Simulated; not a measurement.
Two structures of CH8AlNO, closed shell, reached by relaxing down either side of one saddle point (PBE0-D4/def2-TZVP). Energies are electronic, without zero-point energy. Basis: def2-TZVPP and def2-QZVPP; cores frozen in the correlated methods. Extrapolation: Hartree–Fock as exp(−7.88 √X), correlation as X^−2.97. First:

```
12
angstrom
Al 0.2126 -0.1040 -0.4574
N 1.8114 0.2493 0.2217
C -0.9580 -1.4264 0.3466
O -0.2970 0.6592 -1.8915
H -0.7691 1.8588 1.1413
H -1.3006 1.8919 0.6140
H 2.1851 -0.2040 1.0396
H 2.4871 0.8965 -0.1493
H -0.8315 -1.4802 1.4315
H -0.7605 -2.4264 -0.0520
H -2.0074 -1.2000 0.1402
H 0.2279 1.2855 -2.3848
```

Second:

```
12
angstrom
Al -0.4944 0.4612 -0.2087
N 1.3744 0.6637 0.6027
C -1.0387 -1.3633 0.2865
O 0.1714 0.7228 -1.7959
H 1.4666 1.4783 1.1988
H -1.2997 1.6901 0.4411
H 1.7148 -0.1466 1.1076
H 1.9496 0.8021 -0.2251
H -1.1544 -1.4811 1.3703
H -0.3282 -2.1241 -0.0562
H -2.0076 -1.6225 -0.1542
H -0.3538 0.9195 -2.5672
```

Q: Which bonds change from the first to the second?

A: CH₆AlNO ([CH3][Al]([NH2])[OH]) + H₂ → CH₅AlO ([CH3][AlH][OH]) + NH₃ (still joined by a long Al–N bond); bonds formed: Al1–H6, N2–H5; bonds broken: H5–H6; bonds weakened to dative contacts: Al1–N2.

Q: Give the saddle point's structure and its height above each. (An estimate is asked for; the value comes from the calculation.)

A: Computed: 1.023 eV above the first and 1.368 eV above the second (CCSD(T) at an estimated basis limit (MP2 extrapolated from triple and quadruple zeta, plus CCSD(T) − MP2 in triple zeta)).
| atom | x (Å) | y (Å) | z (Å) |
| --- | --- | --- | --- |
| Al1 | -0.1677 | 0.1304 | -0.3771 |
| N2 | 1.4611 | 0.6042 | 0.4841 |
| C3 | -1.0604 | -1.4448 | 0.3215 |
| O4 | -0.2862 | 0.5270 | -2.0283 |
| H5 | 0.3709 | 1.3976 | 0.7941 |
| H6 | -0.6101 | 1.6002 | 0.6203 |
| H7 | 1.8614 | 0.0458 | 1.2258 |
| H8 | 2.1959 | 1.1059 | 0.0040 |
| H9 | -1.0077 | -1.4972 | 1.4130 |
| H10 | -0.6057 | -2.3595 | -0.0728 |
| H11 | -2.1173 | -1.4651 | 0.0423 |
| H12 | -0.0342 | 1.3556 | -2.4271 |

T1 diagnostic: at most 0.011.

Labels in which every atom is bracketed show which atoms are joined, not bond orders.

For scale, one of the runs: CCSD(T)/def2-TZVPP, 247 basis functions (an equivalent command: `dft run in.yaml --threads 4`). The run took 110 s on 4 CPU threads (shared host), with 5.1 GiB of host memory at its peak.
